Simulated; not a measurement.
Species: Ra. Configuration: [Xe] 4f14 5d10 6s1 6p6 7s2 6d1 (not the ground configuration).

Calculated with a radial shooting solver on a logarithmic mesh with Libxc functionals: Dirac Kohn-Sham, OLYP, spin-unpolarised, spherical densities, point nucleus; open shells fill j = l - 1/2 first.

Energy parts (hartree):
| part | energy |
|---|---|
| total | -25057.2820 |
| kinetic | 30057.0234 |
| electron-nucleus | -64109.7763 |
| Hartree | 9445.4599 |
| exchange-correlation | -449.9890 |

Orbitals (lengths in bohr, moments of r in powers of bohr; <r^-3> diverges for s and p1/2; r(max) is where P^2 peaks):
orbital  occ.  eigenvalue (hartree)   <1/r>    r(max)  <r^-3>       <r^4>  small-component weight
1s1/2       2             -3822.650   113.8  0.008770       -   2.469e-07                1.15e-01
2s1/2       2             -702.2375   28.49   0.05186       -  0.00003426                2.69e-02
2p1/2       2             -676.0312   28.39   0.03743       -  0.00001987                2.70e-02
2p3/2       4             -562.9938   21.65   0.04586   30080  0.00003508                2.32e-02
3s1/2       2             -174.3552   10.40    0.1461       -    0.001224                9.16e-03
3p1/2       2             -162.5000   10.30    0.1356       -    0.001048                9.11e-03
3p3/2       4             -136.7593   8.524    0.1525    7319    0.001587                8.00e-03
3d3/2       4             -117.7645   8.429    0.1177    1297    0.001017                7.89e-03
3d5/2       6             -112.4231   8.055    0.1222    1023    0.001148                7.61e-03
4s1/2       2             -42.91774   4.447    0.3263       -     0.02554                3.26e-03
4p1/2       2             -37.66011   4.335    0.3228       -     0.02637                3.16e-03
4p3/2       4             -31.09862   3.721    0.3561    1881     0.03877                2.73e-03
4d3/2       4             -22.65733   3.537    0.3448   309.0     0.04203                2.53e-03
4d5/2       6             -21.43745   3.405    0.3546   237.5     0.04691                2.42e-03
4f5/2       6             -10.37469   3.116    0.3054   56.52     0.05577                2.07e-03
4f7/2       8             -10.07082   3.067    0.3098   53.17     0.05892                2.03e-03
5s1/2       2              -9.06681   1.931    0.6891       -      0.5048                9.88e-04
5p1/2       2              -7.11111   1.817    0.7135       -      0.6281                8.97e-04
5p3/2       4              -5.66624   1.593    0.7861   411.7      0.9381                7.56e-04
5d3/2       4              -2.83020   1.359    0.8660   53.37       1.790                5.73e-04
5d5/2       6              -2.62336   1.312    0.8909   40.44       2.029                5.43e-04
6s1/2       1              -1.39609  0.7987     1.508       -       13.37                2.26e-04
6p1/2       2              -0.86417  0.6988     1.667       -       22.94                1.76e-04
6p3/2       4              -0.64059  0.6105     1.863   61.81       37.48                1.40e-04
7s1/2       2              -0.12924  0.2820     3.859       -       820.5                3.08e-05
6d3/2       1              -0.08094  0.3695     2.640   3.534       447.7                5.10e-05
6d5/2       0              -0.06776  0.3482     2.768   2.508       599.6                4.53e-05

The highest occupied level is 6d3/2 at -2.202 eV. Summed over all electrons, <r^2> = 114.1 bohr^2, which gives a Langevin (diamagnetic) susceptibility term of -90.3 x 10^-6 cm^3/mol.

Cost: the calculation behind this needed 0.19 s (wall time) on one thread of AMD EPYC 7R43. The host was shared with other jobs.
